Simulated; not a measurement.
Values are calculated unless marked as measured or tabulated.
Ti I, 22 electrons, occupied as [Ar] 3d2 4s2 (the NIST ground configuration).

Code: a radial shooting solver on a logarithmic mesh with Libxc functionals. Model: Dirac Kohn-Sham, PBE, spin-unpolarised, spherical densities, finite nucleus; open shells fill j = l - 1/2 first; Fermi nuclear charge, rms radius 3.5921 fm.

Energy parts (eV):
total: -23226.911
kinetic: 23453.368
electron-nucleus: -55252.907
Hartree: 9713.902
exchange-correlation: -1141.273

Orbitals (lengths in bohr, moments of r in powers of bohr; r(90%) holds 90 % of the orbital's charge):
1s1/2: occ. 2; eigenvalue (eV) -4868.011; <1/r> 21.80; <r^4> 0.0001092; r(90%) 0.124
2s1/2: occ. 2; eigenvalue (eV) -536.7788; <1/r> 4.559; <r^4> 0.02747; r(90%) 0.505
2p1/2: occ. 2; eigenvalue (eV) -447.9580; <1/r> 4.491; <r^4> 0.02171; r(90%) 0.474
2p3/2: occ. 4; eigenvalue (eV) -442.1856; <1/r> 4.434; <r^4> 0.02241; r(90%) 0.478
3s1/2: occ. 2; eigenvalue (eV) -62.6023; <1/r> 1.398; <r^4> 2.226; r(90%) 1.51
3p1/2: occ. 2; eigenvalue (eV) -39.2741; <1/r> 1.272; <r^4> 3.351; r(90%) 1.67
3p3/2: occ. 4; eigenvalue (eV) -38.6164; <1/r> 1.260; <r^4> 3.456; r(90%) 1.68
4s1/2: occ. 2; eigenvalue (eV) -4.4641; <1/r> 0.3692; <r^4> 340.7; r(90%) 5.31
3d3/2: occ. 2; eigenvalue (eV) -4.2736; <1/r> 0.8662; <r^4> 38.30; r(90%) 2.90
3d5/2: occ. 0; eigenvalue (eV) -4.2276; <1/r> 0.8631; <r^4> 39.01; r(90%) 2.91

The highest occupied level is 3d3/2 at -4.274 eV. Summed over all electrons, <r^2> = 47.21 bohr^2, which gives a Langevin (diamagnetic) susceptibility term of -37.4 x 10^-6 cm^3/mol. The electron density at the nucleus is 8499 e/bohr^3. For comparison, the ionisation energy in NIST's Atomic Spectra Database is 6.828 eV (measured). In exact Kohn-Sham theory the highest level is minus the ionisation energy, but local and semilocal functionals leave it too shallow, through self-interaction and a potential that decays too fast; potentials with the right tail come closer.

Beside tabulated values, note that spin-unpolarised runs miss the spin-polarisation part of the exchange energy of open shells.

Time and hardware: the calculation behind this took 0.08 s (wall time) on one thread (processor not recorded).
